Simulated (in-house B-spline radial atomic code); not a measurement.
A run on Fe⁻ that did not converge. Method: scalar-relativistic (X2C) wB97X, spin-polarised, spherical fractional occupations, Fermi nucleus of rms radius 3.7377 fm; computed with an all-electron radial atomic-structure program (B-spline basis).

Command:
```bash
python run_scf.py task.json out
```
Settings (nuclear radius in fm, mass in u):
```
Z                26
configuration    [Ar] 3d7 4s2
hamiltonian      x2c
method           wb97x
spin_polarised   True
nucleus          fermi
rms_radius       3.7377
atomic_mass      55.93494
speed_of_light   137.035999084
```

First and last ten iterations of the last attempt (damped for 15 steps, keeping 80 % of the old Fock matrix, then DIIS):
```
 iter        energy (Eh)    residual
    1       -1259.820011    3.96e-01
    2       -1260.434278    5.87e-01
    3       -1266.002197    4.02e-01
    4       -1269.194680    2.51e-01
    5       -1270.909270    1.52e-01
    6       -1271.759950    9.85e-02
    7       -1272.148129    7.30e-02
    8       -1272.315368    5.11e-02
    9       -1271.929736    8.55e-02
   10       -1272.204973    5.26e-02
  111       -1272.519108    3.49e-03
  112       -1272.519565    3.01e-03
  113       -1272.520324    2.06e-03
  114       -1272.520561    1.58e-03
  115       -1272.519635    2.05e-03
  116       -1272.518676    3.30e-03
  117       -1272.520607    1.47e-03
  118       -1272.521163    2.40e-03
  119       -1272.521042    1.45e-03
  120       -1272.521425    1.90e-03
 not converged after 120 iterations
```

The smallest residual met was 6.8e-04; the threshold is about 3e-07. No energy from this run should be used.Radii and densities under X2C are those of the two-component orbitals, without the picture-change correction, which makes inner s shells of heavy atoms about 5 % too small.

Run time: the run behind this lasted 13 s of wall time on one thread (processor not recorded).
